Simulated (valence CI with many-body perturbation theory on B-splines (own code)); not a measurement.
**Level structure of Rf⁷³⁺**

Computed by configuration interaction combined with many-body perturbation theory (CI+MBPT): three valence electrons over a frozen Dirac-Fock core [Ar] 3d10, a basis of 11 s, 11 p, 10 d, 8 f, 5 g, 2 h functions for each j, with the one-electron correlation potential Σ1, the two-electron term Σ2, the three-electron term Σ3, Breit, model QED; selected CI, second order for the rest, scaled by the run's own slope (own B-spline code, finite nucleus).

The last digits are not significant, and no measured levels were compared; by estimate large intervals hold to a few tenths of a per cent, small ones and those within an open d or f shell to about a per cent.

Levels 181 to 193 of 193, with energies above the lowest level, (4s^2 4p1/2) J=1/2. "Leading %" is the weight of the configuration and term that name the level; weights of strongly mixed levels are sums over their largest components and can fall short, so below about 35 % the name and the second component can differ from the true leading terms, or belong to a minority configuration. In the jj column 3d3/2^4 stands for four electrons in 3d with j = 3/2. Lifetimes count E1, E2, E3, M1 and M2 decay at the calculated energies, and are blank where another channel may lead or the interval is too uncertain; long ones can be off by a factor of two.

```csv
No.,Configuration,Term,J,E (× 10³ cm⁻¹),Leading %,Second component,Lifetime,g,Leading jj
181,4s 4d 4f,2G°,9/2,20497,59,19 % 4s 4d 4f 2H°,356 fs,1.060,4s 4d5/2 4f7/2 (94 %)
182,4s 4d 4f,2P°,1/2,20509,81,10 % 4s 4d 4f 4D°,381 fs,0.704,4s 4d5/2 4f7/2 (96 %)
183,4s 4d 4f,2P°,3/2,20526,71,12 % 4s 4d 4f 4P°,363 fs,1.316,4s 4d5/2 4f7/2 (98 %)
184,4p 4d 4f,2G,7/2,20600,39,37 % 4p 4d 4f 4H,57.7 fs,0.839,4p1/2 4d3/2 4f5/2 (98 %)
185,4s 4p 5s,4P°,1/2,20601,84,16 % 4s 4p 5s 2P°,15.9 fs,2.330,4s 4p1/2 5s (99 %)
186,4p 4d 4f,2P,1/2,20618,41,23 % 4p 4d 4f 4D,436 fs,0.962,4p1/2 4d3/2 4f5/2 (97 %)
187,4s 4p 5s,4P°,3/2,20694,58,42 % 4s 4p 5s 2P°,14.6 fs,1.550,4s 4p1/2 5s (100 %)
188,4p 4d 4f,2F,5/2,20699,39,23 % 4p 4d 4f 4G,58.6 fs,0.853,4p1/2 4d3/2 4f5/2 (90 %)
189,4p 4d 4f,2D,3/2,20702,43,26 % 4p 4d 4f 4F,54.6 fs,0.826,4p1/2 4d3/2 4f5/2 (99 %)
190,4p 4d 4f,2H,9/2,20722,27,24 % 4p 4d 4f 4H,1.48 ps,1.013,4p1/2 4d3/2 4f7/2 (99 %)
191,4p 4d 4f,4G,7/2,20732,25,20 % 4p 4d 4f 4F,907 fs,1.064,4p1/2 4d3/2 4f7/2 (98 %)
192,4s 4p 5s,2P°,1/2,20767,94,6 % 4s 4p 5s 4P°,16.4 fs,0.762,4s 4p1/2 5s (100 %)
193,4p 4d 4f,4D,5/2,20768,24,21 % 4p 4d 4f 4F,442 fs,1.155,4p1/2 4d3/2 4f7/2 (91 %)
```

Cost: the run behind this took 97 s (wall time) on one thread of Arm Neoverse V2. The host was shared with other jobs, which can slow a run.
